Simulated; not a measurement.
A nudged elastic band was laid between two geometries of C3H9BN2 (15 atoms, charge 0, multiplicity 1).

Method: RKS PBE0-D4/def2-SVP.

```
movable images  : 9
climbing image  : yes
spring          : 5.0 eV/Å²
optimiser       : quadratic models (default)
start path      : through a guess of the saddle point
force threshold : 0.05 eV/Å
iteration limit : 52
end points      : relaxed
```

Initial state:

```xyz
15
Properties=species:S:1:pos:R:3
B 0.039 -1.039 -0.638
C 0.348 -0.232 0.858
N 1.747 0.056 0.939
C -0.461 0.595 -0.007
C 0.016 0.559 -1.347
N -1.746 0.872 0.305
H 1.072 -1.584 -0.965
H -1.001 -1.663 -0.701
H -0.171 -0.563 1.776
H 1.968 0.629 1.749
H 2.290 -0.801 0.996
H -0.659 0.876 -2.147
H 1.070 0.802 -1.484
H -2.408 0.984 -0.453
H -2.124 0.459 1.148
```

Final state:

```xyz
15
Properties=species:S:1:pos:R:3
B 0.038 -1.060 -0.595
C 0.280 -0.316 0.958
N 1.670 -0.111 1.234
C -0.449 0.557 0.074
C 0.101 0.555 -1.244
N -1.741 0.866 0.315
H 1.075 -1.634 -0.858
H -1.010 -1.649 -0.760
H -0.307 -0.666 1.823
H 1.946 0.865 1.221
H 2.274 -0.642 0.616
H -0.526 0.919 -2.063
H 1.161 0.796 -1.341
H -2.353 1.027 -0.475
H -2.180 0.444 1.125
```

Task: What changes between the two ends?

Result: No bond is made or broken. The height of N3 over the plane of its neighbours goes from 0.36 to -0.33 Å.

Task: Give the energies along the band, and the barrier.

Result: The run converged. The highest image is number 7 of 0 to 10, 0.143 eV above the first end and 0.061 eV above the last; the last end lies 0.083 eV above the first. A vibrational analysis at the climbing image gives one clearly imaginary mode, 553i cm⁻¹: a first-order saddle point.

```tsv
image	path coordinate (Å)	energy (eV)	height of N3 over the plane of its neighbours (Å)
0	0.00	0.000	0.36
1	0.09	0.002	0.35
2	0.17	0.011	0.32
3	0.26	0.030	0.28
4	0.34	0.063	0.21
5	0.43	0.102	0.14
6	0.51	0.132	0.05
7	0.60	0.143	-0.04
8	0.77	0.112	-0.20
9	0.94	0.085	-0.31
10	1.10	0.083	-0.33
```

Task: What is the geometry of the highest image?

Result: 
```xyz
15
Properties=species:S:1:pos:R:3
B 0.036 -1.052 -0.611
C 0.301 -0.285 0.916
N 1.678 -0.055 1.100
C -0.467 0.574 0.036
C 0.058 0.563 -1.286
N -1.756 0.862 0.309
H 1.068 -1.614 -0.914
H -1.010 -1.657 -0.732
H -0.273 -0.628 1.797
H 2.012 0.793 1.529
H 2.352 -0.693 0.710
H -0.582 0.906 -2.104
H 1.119 0.797 -1.388
H -2.393 1.001 -0.466
H -2.165 0.436 1.132
```

Task: What are the harmonic wavenumbers there?

Result: 553i, 235, 246, 284, 361, 409, 439, 532, 555, 586, 651, 729, 755, 807, 835, 939, 951, 999, 1004, 1033, 1079, 1134, 1161, 1266, 1358, 1404, 1507, 1555, 1582, 1645, 2511, 2601, 3033, 3164, 3269, 3598, 3658, 3719, 3792 cm⁻¹.

Run time: 13 min on 2 threads of INTEL(R) XEON(R) PLATINUM 8581C CPU @ 2.30GHz (Emerald Rapids) (shared host), peak memory 0.37 GiB.
